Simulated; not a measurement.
BMe2(OEt) (C₄H₁₁BO). Charge 0, multiplicity 3. Geometry r2SCAN-D4/def2-SVP, that of the neutral singlet; atoms count from 1.

| atom | x (Å) | y (Å) | z (Å) |
| --- | --- | --- | --- |
| B1 | -0.490 | 0.782 | -0.289 |
| C2 | -1.654 | 1.423 | -1.133 |
| H3 | -1.804 | 2.480 | -0.849 |
| H4 | -2.611 | 0.889 | -1.032 |
| H5 | -1.378 | 1.446 | -2.203 |
| C6 | 0.955 | 1.431 | -0.226 |
| H7 | 1.763 | 0.700 | -0.404 |
| H8 | 1.142 | 1.851 | 0.780 |
| H9 | 1.076 | 2.255 | -0.945 |
| O10 | -0.801 | -0.353 | 0.402 |
| C11 | 0.126 | -1.083 | 1.193 |
| C12 | 0.683 | -2.261 | 0.418 |
| H13 | 0.941 | -0.428 | 1.548 |
| H14 | -0.423 | -1.437 | 2.082 |
| H15 | 1.347 | -2.867 | 1.056 |
| H16 | -0.134 | -2.904 | 0.057 |
| H17 | 1.261 | -1.922 | -0.456 |

At PBE0-D4/def2-TZVP a singlet of charge 0 lies 6.33 eV below the triplet at the same geometry.

Question: Estimate the Mulliken populations from the PBE0/def2-TZVP orbitals of the program.

Answer: 
```
atom  charge (e)  spin (α − β)
  B1       -0.05          0.98
  C2       -0.41          0.20
  H3        0.14          0.03
  H4        0.15          0.02
  H5        0.14          0.03
  C6       -0.44          0.28
  H7        0.14          0.05
  H8        0.15          0.06
  H9        0.15         -0.01
 O10       -0.18          0.31
 C11       -0.05          0.01
 C12       -0.35          0.00
 H13        0.11          0.03
 H14        0.11          0.01
 H15        0.12          0.00
 H16        0.13          0.00
 H17        0.13          0.00
```
Mulliken values and Mayer orders depend strongly on the basis.

Question: Where does the spin sit?

Answer: Summed by element: B 0.98, C 0.50, H 0.22, O 0.31, of 2 unpaired in all. Largest on single atoms: B1 0.98, O10 0.31, C6 0.28.

Question: And the Mayer bond orders between bonded heavy atoms (over 0.3)?

Answer: B1–C2 0.89 (1.57 Å); B1–C6 0.90 (1.59 Å); B1–O10 1.10 (1.36 Å); O10–C11 0.93 (1.42 Å); C11–C12 1.03 (1.52 Å).
